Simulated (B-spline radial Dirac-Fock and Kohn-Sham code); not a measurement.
**The L3-M23M23 Auger spectrum of Sg³⁷⁺**

System: the Sg³⁷⁺ ion in the configuration 1s2 2s2 2p6 3s2 3p6 3d10 4s2 4p6 4d10 4f14 5s2 5p6 5d1 (predicted ground configuration).

Level of theory: multi-electron Dirac-Fock with separately optimised hole states, Breit and Lamb-shift corrections added in first order; a radial finite-basis atomic code. The two-hole levels come from diagonalising the Coulomb interaction among the jj configurations; intensities are independent-particle Coulomb rates. Kinetic energies are from the vacuum level. Electron correlation is not included. Open outer shells are spectators and are not coupled to the holes.

| kinetic energy (eV) | J | leading jj holes (weight) | leading LS term (weight) |
| --- | --- | --- | --- |
| 6010.2 | 0 | M2M2 (1.00) | ³P0 (0.66) |
| 7931.7 | 2 | M2M3 (1.00) | ¹D2 (0.67) |
| 7945.8 | 1 | M2M3 (1.00) | ³P1 (1.00) |
| 9819.5 | 0 | M3M3 (1.00) | ¹S0 (0.66) |
| 9848.8 | 2 | M3M3 (1.00) | ³P2 (0.67) |

The intensity is shared as follows: 9848.8 eV 38.0 %, 7931.7 eV 34.9 %, 7945.8 eV 15.1 %, 9819.5 eV 11.8 %, 6010.2 eV 0.1 %.

The strongest line, by its leading LS label ³P2, lies at 9848.8 eV. The mean weight of the leading component is 1.00 in jj and 0.73 in LS coupling, so jj labels describe these levels better.

Values without a named source are computed, but for edge energies of neutral atoms, which are taken from tables.
